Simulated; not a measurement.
The numbers below are computed, except where a source is named.
The caesium ion Cs+, configuration [Kr] 4d9 5s2 5p6 5d1 (not the ground configuration). Code: a radial shooting solver on a logarithmic mesh with Libxc functionals. Model: Dirac Kohn-Sham, LDA (Slater exchange, Perdew-Wang correlation), spin-unpolarised, spherical densities, finite nucleus; open shells fill j = l - 1/2 first; Fermi nuclear charge, rms radius 4.8041 fm.

Radial electron density D(r) = 4 pi r^2 rho(r):

r (bohr)  D(r) (e/bohr)
0.004065          21.13
0.004733          25.94
0.005466          31.16
0.006363          37.31
0.007408          43.97
0.008555          50.52
0.00996           57.32
0.01159           63.51
0.0135            68.52
0.01559           71.68
0.01815           72.97
0.02113           72.10
0.0244            69.69
0.0284            66.47
0.03307           64.06
0.03819           64.03
0.04446           67.48
0.05176           74.45
0.06025           83.22
0.06958           90.31
0.08101           93.25
0.09431           89.69
0.1089            81.49
0.1268            72.06
0.1476            67.19
0.1705            69.21
0.1984            75.61
0.231             79.27
0.269             73.68
0.3106            59.57
0.3616            41.86
0.421             29.78
0.4862            26.90
0.566             29.34
0.6589            30.64
0.7609            27.30
0.8858            20.29
1.031             13.50
1.201             9.349
1.387             7.675
1.614             6.801
1.879             5.687
2.17              4.237
2.526             2.676
2.941             1.469
3.397            0.7537
3.954            0.3539
4.603            0.1653
5.359           0.07644
6.189           0.03436
7.205           0.01273
8.388          0.003801
9.687         0.0009475
11.28         0.0001619

D(r) has 4 maxima, at r = 0.0184, 0.0804, 0.229, 0.638 bohr, and minima at 0.0355, 0.151, 0.478 bohr, inside which lie 2.01, 11.17, 29.00 electrons.

The calculation behind this needed 0.18 s on one thread (processor not recorded).
